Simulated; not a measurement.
Species: Mg+. Configuration: [Ne] 3s1. All-electron calculation, non-relativistic Kohn-Sham, r2SCAN, spin-polarised, spherical densities, point nucleus; open shells are filled with parallel spins first; meta-GGA in the generalised Kohn-Sham scheme. Program: a radial shooting solver on a logarithmic mesh with Libxc functionals.

Local quantities along the radius. ELF = 1/(1 + alpha^2) is the electron localisation function; alpha = (tau - tau_W)/tau_unif compares the Pauli kinetic energy density with that of the uniform gas (summed over spins); r v_xc is r times the local exchange-correlation potential of spin up (hartree bohr, multiplicative part alone).

r (bohr)	ELF	alpha	r v_xc
0.007785	1.000	0.007802	-0.1189
0.01006	1.000	0.008397	-0.1426
0.01289	1.000	0.009205	-0.1709
0.01651	1.000	0.01036	-0.2053
0.02133	1.000	0.01213	-0.2479
0.02734	1.000	0.01477	-0.2963
0.03503	1.000	0.01904	-0.3514
0.04525	0.999	0.02673	-0.4140
0.05799	0.998	0.04082	-0.4775
0.07431	0.995	0.07012	-0.5408
0.09599	0.980	0.1421	-0.6069
0.123	0.903	0.3278	-0.6726
0.1576	0.593	0.8283	-0.5446
0.2036	0.232	1.819	-0.5078
0.2609	0.203	1.980	-0.6359
0.3344	0.454	1.096	-0.7632
0.4319	0.751	0.5763	-0.9140
0.5535	0.853	0.4158	-0.9726
0.7093	0.863	0.3977	-1.000
0.9162	0.794	0.5097	-0.9421
1.174	0.512	0.9758	-0.5020
1.505	0.119	2.722	-0.5278
1.944	0.194	2.038	-0.6228
2.491	0.891	0.3498	-0.5628
3.192	0.997	0.05179	-0.6586
4.123	1.000	0.007485	-0.5310
5.283	1.000	0.001216	-0.3078
6.77	1.000	0.0002012	0.09000
8.745	1.000	0.00002892	0.3271

On this mesh the ELF has minima near r = 0.23, 1.7 bohr, which separate the shells, and maxima near 0.63 (0.87).

Self-consistent cycle (total energy in hartree, residual of the potential): 1: -199.067108, 2e+00; 2: -199.531484, 1e+00; 3: -199.768937, 2e-01; 4: -199.772379, 7e-02; 5: -199.773456, 1e-02; 6: -199.773491, 4e-03; 7: -199.773500, 1e-03; 8: -199.773500, 2e-04; 9: -199.773500, 7e-05; 10: -199.773500, 1e-05; 11: -199.773500, 2e-06; 12: -199.773500, 5e-07.

The calculation behind this needed 0.1 s of wall time on one thread of Arm Neoverse V2. The host was shared with other jobs.
